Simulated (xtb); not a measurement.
xtb was given this input:
```
$ xtb mol.xyz --gfn 0 --alpb thf --json

# file mol.xyz
8

Si    -1.56704071     0.16693932     0.03758954
Ge     0.74957058    -0.07985294    -0.01798040
H     -2.14643979    -0.68810588     1.07390640
H     -1.92532104     1.55570653     0.32693199
H     -2.15072553    -0.20470937    -1.25157588
H      1.24574300    -1.41299042    -0.49700975
H      1.48093017     0.88627488    -0.90376928
H      1.44812445     0.08196777     1.30063566
```

**Question.** What does this run give for the HOMO-LUMO gap, total energy, partial charges in atom order?

**Answer.** 
The HOMO-LUMO gap is 4.85 eV and the total energy comes out as -7.3026 Eh. The partial charges in atom order comes out as Si1 0.36, Ge2 0.54, H3 -0.14, H4 -0.14, H5 -0.14, H6 -0.17, H7 -0.17, H8 -0.17. Although THF was requested, the run reports a solvation free energy of exactly zero, so these values shouldn't be used to judge the effect of the solvent.
